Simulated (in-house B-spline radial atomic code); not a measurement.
**RPA and G0W0 on wB97X: the curium ion Cm⁺**

Configuration [Rn] 5f7 7s2, highest spin, mean-field start wB97X. Computed with a B-spline radial code for spherical atoms: all electrons, scalar-relativistic (spin-free one-electron X2C), finite nucleus, each spin shell either full or empty, empty states to l = 9 with an (l + 1/2)⁻⁴ tail; G0W0 by contour deformation at full frequency.

Without the two-electron picture change, the correlation of inner shells comes somewhat too large for so heavy an element.

Command:
```bash
python run_gw.py task.json out
```
Settings (radii: box in bohr, nucleus in fm):
```
Z                        96
electrons                95
configuration            [Rn] 5f7 7s2
hamiltonian              x2c
method                   wb97x
lmax                     9
rms_radius               5.81532
spin_polarised           True
box_radius               23.78
intervals                69
```

Run time, properties included: 12 s on 1 thread of Intel(R) Xeon(R) Platinum 8488C (shared host).

Energies (hartree):

```tsv
term	value
mean-field total	-31238.15710
Hartree-Fock functional on these orbitals	-31227.41222
direct second order	-9.82
second-order exchange	2.4226
SOSEX correction	2.2805
```

Question: What is the RPA correlation energy, and what remains with SOSEX?

Answer: RPA gives -8.65 hartree (-2.48 eV per electron); RPA + SOSEX gives -6.3695, and the second-order doubles -7.3975 hartree (no singles). SOSEX takes back 26 % of the RPA value.

Quasi-particle levels (eV):

```tsv
level	occupied	mean field	Σx - vxc	Σc	QP weight	G0W0
7s down	yes	-12.765	1.06	?	?	?
7s up	yes	-13.150	1.02	-1.46	0.951	-13.586
5f up	yes	-20.682	-3.20	1.05	0.893	-22.838
6p down	yes	-36.29	-1.27	-0.59	0.891	-38.14
5f down	no	-6.161	7.63	-6.67	0.898	-5.198
```

G0W0 = mean field + (Σx - vxc) + Σc, with Σc (partial-wave tail included) taken at the quasi-particle energy. Only the outer levels were computed.

Question: Where does G0W0 put 7s down?

Answer: At -13.170 eV, with Σc = -1.47 eV and a quasi-particle weight of 0.952.
